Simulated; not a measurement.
Reactions of `NB(F)C=C[SiH3]`.

Isolated molecules relaxed with PBE0-D4/def2-TZVP; ΔE leaves out vibrations. CBS: MP2 limit from def2 TZ/QZ plus the TZ coupled-cluster correction, frozen cores. This one scheme is used for every species. Double bonds are as drawn, so ΔE can hold a change between cis and trans. Functionals use def2-TZVPP. For Se outer-core shells are correlated without core-valence functions, which leaves a few kJ/mol of doubt a bond. Scalar relativity is left out up to krypton. Each species was taken in one conformer, which may not be the lowest.

| reaction | B2PLYP (kcal/mol) | ωB97X-V (kcal/mol) | PBE-D4 (kcal/mol) |
| --- | --- | --- | --- |
| `NB(F)/C=C/[SiH3]` + H₂Se → `NB(F)[SeH]` + `C=C[SiH3]` | -7.6 | -7.5 | -7.5 |
| `NB(F)/C=C/[SiH3]` + NH₃ → `NB(N)F` + `C=C[SiH3]` | -17.3 | -17.0 | -15.1 |
| `NB(F)/C=C/[SiH3]` + `O[SiH3]` → `O[SiH2]/C=C/[SiH3]` + `NBF` | 2.3 | 2.2 | 2.0 |
| `NB(F)/C=C/[SiH3]` + BH₃ → `B/C=C/[SiH3]` + `NBF` | -3.8 | -2.7 | -4.3 |
| `NB(F)/C=C/[SiH3]` + H₂O → `NB(O)F` + `C=C[SiH3]` | -23.5 | -22.9 | -20.6 |

Give the CCSD(T)/CBS values in the same order. (Estimate.)

The program gave: -7.9, -16.4, 2.0, -3.0, -21.7 kcal/mol.

Largest T1 diagnostic: 0.012, for `NB(F)/C=C/[SiH3]`.

Wall-clock times of runs on species here (3 to 13 atoms): PBE-D4/def2-TZVPP single point (13 runs), 0.25 to 3.7 s each; PBE0-D4/def2-TZVP vibrational analysis (13 runs), 0.8 s to 3.2 min each. They ran on 2 to 4 threads of various AMD EPYC, Arm Neoverse and Intel Xeon processors (where recorded). Some hosts were shared with other jobs. The program was a development build.
